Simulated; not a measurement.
The structure below was handed to an optimiser as a first guess. C2H8AlN (intended: SMILES [CH3][Al]([CH3])[NH2]), torsions set: H5-C1-Al2-N4 = 120 deg, N4-Al2-C3-H8 = -120 deg, C1-Al2-N4-H11 = -60 deg.

```xyz
12

C     -1.4878    -1.0108    -0.1394
Al     0.1978     0.0473    -0.1381
C      0.6129     1.2508     1.3913
N      1.4184    -0.0958    -1.6005
H     -1.5037    -1.6797     0.7453
H     -1.5399    -1.6197    -1.0652
H     -2.3564    -0.3220    -0.0993
H      0.6650     0.6550     2.3257
H     -0.1830     2.0178     1.4843
H      1.5885     1.7483     1.2145
H      1.7137    -1.0964    -1.6495
H      0.8745     0.1051    -2.4691
```
Charge 0, spin multiplicity 1.

The numbers are results of PBE0/def2-TZVP, restricted as run, not measurements.

After 18 energy evaluations the energy has fallen by 0.68 eV and the intended bonds are there. The end point (C2v): minimum. The set torsions now read 120, -121, -180°.

Final geometry:
```xyz
12

C     -1.6050    -0.9580    -0.1602
Al     0.1114    -0.0214    -0.1416
C      0.6882     1.1300     1.3299
N      1.1987    -0.2247    -1.5297
H     -1.6938    -1.6400     0.6920
H     -1.7546    -1.5466    -1.0692
H     -2.4415    -0.2557    -0.0809
H      0.7241     0.5779     2.2749
H     -0.0122     1.9577     1.4835
H      1.6780     1.5633     1.1642
H      2.1037     0.2076    -1.6228
H      1.0030    -0.7901    -2.3400
```

Bonds are judged by distance (1.2 times the sum of covalent radii, 1.32 for bridging hydrogen, 1.5 where pieces are held stiffly; atoms across a flat four-ring of two O, N, S or halogen bridges, and doubly bridged s-block atoms, are not joined).
